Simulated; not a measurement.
Results at the PBE0-D4/def2-TZVP geometry: HOMO–LUMO gap (ωB97M-V/def2-TZVPP) 9.34 eV; size of the dipole moment (ωB97M-V/def2-TZVPP) 3.14 D; LUMO energy (ωB97M-V/def2-TZVPP) 0.30 eV.

Each molecule was computed in one conformer, which needn't be the lowest.

(1) Which molecule gave them?
A. `CC[O][InH2]`
B. `C[NH][InH][Cl]`
C. `C[N](C)[In]([NH2])[OH]`
D. `C[O][In]([CH3])[Cl]`

Answers

(1) B. The others give `C[O][In]([CH3])[Cl]`: 10.34, 2.55, 0.37; `C[N](C)[In]([NH2])[OH]`: 9.01, 2.07, 0.69; `CC[O][InH2]`: 9.55, 1.54, -0.06.

Wall times of runs on species here: PBE0-D4/def2-TZVP vibrational analysis (3 runs), 60 s to 5.3 min each. They ran on 2 to 4 threads of AMD EPYC 7R13 or Intel Xeon 6975P-C (where recorded), plus one NVIDIA H100 GPU for one of the runs. Some shared hosts and GPUs; development build.
